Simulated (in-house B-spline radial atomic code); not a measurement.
# The francium ion Fr⁴⁺: [Kr] (4d3/2)3 (4d5/2)6 4f14 5s2 5p6 5d10 6s2 (6p3/2)3 (10f7/2)1 (an excited or competing configuration)

Level of theory: Dirac-Hartree-Fock, average of the jj configuration, Fermi nucleus of rms radius 5.6951 fm; calculated with a B-spline radial code for spherical atoms.

Screening seen three ways: the hydrogenic charge with the same mean radius, Z_r = [3n² - l(l+1)]/(2<r>), the one with the same energy, Z_e = n√(-2ε), and Slater's rules. Values are occupation-weighted means over j. An effective charge above Z reflects the relativistic contraction of the inner shells.

```csv
shell,electrons,ε (eV),<r> (bohr),Z_r,Z_e,Slater
1s,2,-101930,0.0148,101.34,86.55,86.70
2s,2,-18878,0.06145,97.64,74.50,82.85
2p,6,-16201,0.05652,88.47,69.01,82.85
3s,2,-4797.4,0.1596,84.60,56.33,75.75
3p,6,-4019.9,0.162,77.17,51.57,75.75
3d,10,-3183.4,0.1485,70.71,45.89,65.85
4s,2,-1260.7,0.3488,68.81,38.50,59.25
4p,6,-997.05,0.3708,62.02,34.24,59.25
4d,9,-681.23,0.3894,53.93,28.30,48.20
4f,14,-351.5,0.3916,45.96,20.33,37.45
5s,2,-316.43,0.7459,50.27,24.11,30.20
5p,6,-233.3,0.832,43.87,20.70,30.20
5d,10,-129.69,0.9915,34.80,15.44,16.85
6s,2,-86.091,1.637,32.98,15.09,11.30
6p,3,-62.463,1.955,27.11,12.86,11.30
10f,1,-4.8397,19.92,7.23,5.96,5.00
```

The least bound orbital is 10f7/2 at -4.84 eV, and it is also the most diffuse (<r> = 19.92 bohr). The part-filled 4d shell lies below the filled 6s shell in orbital energy.

For the 1s electron the small component carries 11.2 % of the norm, the zero-frequency Breit interaction raises the level by 420.7 eV, self-energy by 280.1 eV, and vacuum polarisation lowers it by 64.53 eV.

Timing: the calculation behind this took 4.6 s on one thread (processor not recorded).
